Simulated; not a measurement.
Cf2+, configuration [Rn] 5f9 7p1 (not the ground configuration). All-electron calculation, scalar-relativistic Kohn-Sham, PBE, spin-polarised, spherical densities, point nucleus; open shells are filled with parallel spins first (spin-orbit coupling, left out, can overturn this in heavy ions). Program: a radial shooting solver on a logarithmic mesh with Libxc functionals.

Normalised radial functions P(r) = r R(r), r in bohr:

r,6s down,6p down,7p up
0.0009743,0.0833,0.0027,0.0010
0.001342,0.0992,0.0045,0.0017
0.001863,0.1162,0.0075,0.0028
0.002565,0.1316,0.0123,0.0046
0.003532,0.1426,0.0201,0.0075
0.004865,0.1442,0.0322,0.0120
0.006699,0.1291,0.0505,0.0188
0.009226,0.0892,0.0768,0.0285
0.01281,0.0169,0.1118,0.0416
0.01764,-0.0794,0.1488,0.0553
0.02429,-0.1746,0.1738,0.0646
0.03345,-0.2134,0.1598,0.0594
0.04606,-0.1309,0.0761,0.0282
0.06343,0.0804,-0.0777,-0.0289
0.08806,0.2832,-0.2229,-0.0829
0.1213,0.2109,-0.1915,-0.0709
0.167,-0.1732,0.0765,0.0289
0.23,-0.4128,0.3261,0.1211
0.3167,-0.0288,0.1583,0.0566
0.4361,0.5461,-0.3302,-0.1249
0.6006,0.3471,-0.4488,-0.1595
0.8338,-0.5676,0.1365,0.0714
1.148,-1.0657,0.7863,0.2839
1.581,-0.8091,0.9088,0.1932
2.178,-0.3317,0.5785,-0.1666
2.999,-0.0716,0.2177,-0.5085
4.13,-0.0071,0.0451,-0.5749
5.733,-0.0002,0.0038,-0.3329
7.895,0.0000,0.0001,-0.0989
10.87,0.0000,0.0000,-0.0120

6s down: eigenvalue -76.016 eV, 5 radial nodes at r = 0.0136, 0.0570, 0.147, 0.321, 0.687 bohr, <r> = 1.29 bohr, 90 % of the charge inside 1.84 bohr. 6p down: eigenvalue -43.157 eV, 4 radial nodes at r = 0.0546, 0.155, 0.353, 0.786 bohr, <r> = 1.61 bohr, 90 % of the charge inside 2.33 bohr. 7p up: eigenvalue -12.510 eV, 5 radial nodes at r = 0.0546, 0.155, 0.351, 0.769, 1.91 bohr, <r> = 4.07 bohr, 90 % of the charge inside 5.76 bohr.

Run time: the calculation behind this needed 0.34 s on one thread (processor not recorded).
